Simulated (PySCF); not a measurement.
## Two-component Hartree-Fock for Pu⁶⁶⁺ (plutonium, charge +66)

Start: [Ar] 3d10. Calculated with PySCF 2.14 in an even-tempered Gaussian basis (17 s from 7.9 bohr⁻², ratio 2.6; 15 p from 10 bohr⁻², ratio 2.6; 10 d from 10 bohr⁻², ratio 2.6; 5 f from 11 bohr⁻², ratio 2.8): generalised Hartree-Fock with the X2C-1e Hamiltonian and a Gaussian nucleus; spin-orbit coupling (SO) screened by Boettger's factors.

```tsv
spinor shell	electrons	ε, screened SO (eV)	weight of nominal j (screened SO)	rms radius, screened SO (bohr)
1s1/2	2	-126848.9	1.000	0.0148
2s1/2	2	-27505.4	1.000	0.0597
2p1/2	2	-26694.8	1.000	0.0499
2p3/2	4	-22408.6	1.000	0.0596
3s1/2	2	-9988.5	1.000	0.150
3p1/2	2	-9632.7	1.000	0.142
3d3/2	4	-8048.2	1.000	0.137
3d5/2	6	-7833.9	1.000	0.142
```

**Question.** Where does 3p3/2 lie, and what is the 3p spin-orbit splitting (screened SO)?

**Answer.** At -8578.7 eV, 1053.9 eV above 3p1/2.

```csv
quantity,screened SO
E (hartree),-25680.10436
M_J,0
⟨J²⟩,0.000
⟨L²⟩,0.187
⟨S²⟩,0.187
```

Breit and QED terms are absent; they matter most for the inner s and p1/2 levels.

Densities and radii are taken from the X2C orbitals without a picture-change correction, which distorts them close to the nucleus.
